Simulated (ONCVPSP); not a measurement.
**Transferability test, ONCV potential for Cu**

```
Element                 : Cu
Generator               : ONCVPSP 4.0.1
Type                    : optimised norm-conserving Vanderbilt (ONCV)
Functional              : PBE
Relativity              : scalar-relativistic
Frozen core             : [Ne]
Valence charge          : 19
Reference configuration : 3s2 3p6 3d10 4s0.5 (charge +0.5)
Partial waves           : 3s+4s: rc 1.18 bohr, ncon 4, nbas 9, qcut 10 1/bohr, 2 projectors; 3p: rc 1.10 bohr, ncon 4, nbas 8, qcut 15.4 1/bohr, 2 projectors, debl 0.8 Ha; 3d: rc 0.75 bohr, ncon 4, nbas 9, qcut 12.4 1/bohr, 2 projectors, debl 1.1 Ha
Local potential         : polynomial inside 0.70 bohr (lpopt 5, dvloc0 6 Ha)
Core correction         : none
```

In the p channel the program set the typed energies aside and used -2.802, 0.250 Ha.

Energies are relative to the spin-unpolarised reference configuration 3s2 3p6 3d10 4s0.5; without spin polarisation the order of configurations can differ from experiment. Not all tests gave a result: 1 of 4 tests not solved or not reliable.

```csv
valence configuration,charge,ΔE all-electron (eV),error AE − PS (meV)
3s2 3p6 3d10 4s0,+1,4.986,+0.1
3s2 3p6 3d9 4s0,+2,26.319,0.0
3s2 3p6 3d10 4s0 4p1,0,0.974,-0.3
```

Levels in the configuration 3s2 3p6 3d10 4s0:

```csv
level,all-electron (eV),pseudo (eV)
3s,-123.322,-123.310
3p,-80.794,-80.788
3d,-13.659,-13.657
```

The ONCVPSP run behind this took 3.5 s on one thread (processor not recorded).
